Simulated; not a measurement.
Correlation energies from several functionals, in hartree. Species: Rb [Kr] 5s1; Rh4+ [Kr] 4d5; Te+ [Kr] 4d10 5s2 5p3; Re2+ [Xe] 4f14 5d5; Ir4+ [Xe] 4f14 5d5. All-electron calculation, non-relativistic Kohn-Sham, PBE, spin-polarised, spherical densities, point nucleus. Program: a radial shooting solver on a logarithmic mesh with Libxc functionals. Every spin shell is full or empty, so the densities are truly spherical. Functionals are evaluated on that one density, not self-consistently.

| functional | Rb | Rh4+ | Te+ | Re2+ | Ir4+ |
|---|---|---|---|---|---|
| PW92 | -3.3448 | -3.9656 | -4.8962 | -7.5885 | -7.7160 |
| VWN5 | -3.3598 | -3.9840 | -4.9180 | -7.6207 | -7.7485 |
| PZ | -3.3428 | -3.9569 | -4.8929 | -7.5879 | -7.7155 |
| PBEsol | -2.0551 | -2.4511 | -3.0943 | -4.9693 | -5.0445 |
| P86 | -2.0494 | -2.4459 | -3.1012 | -4.9792 | -5.0567 |
| PW91 | -1.9509 | -2.3433 | -2.9558 | -4.7642 | -4.8413 |
| AM05 | -3.0923 | -3.6891 | -4.5662 | -7.1470 | -7.2723 |
| OP (B88) | -1.7203 | -2.0069 | -2.5025 | -3.8546 | -3.9052 |
| TPSS | -1.8008 | -2.1607 | -2.7352 | -4.4299 | -4.5006 |
| revTPSS | -1.8280 | -2.1854 | -2.7679 | -4.4661 | -4.5354 |
| SCAN | -1.7982 | -2.1415 | -2.7306 | -4.4751 | -4.5302 |
| r2SCAN | -1.8132 | -2.1573 | -2.7478 | -4.4892 | -4.5450 |

Time and hardware: 5 timed runs behind this took 0.17 to 0.26 s of wall time each (median 0.21 s), on one thread (processor not recorded).
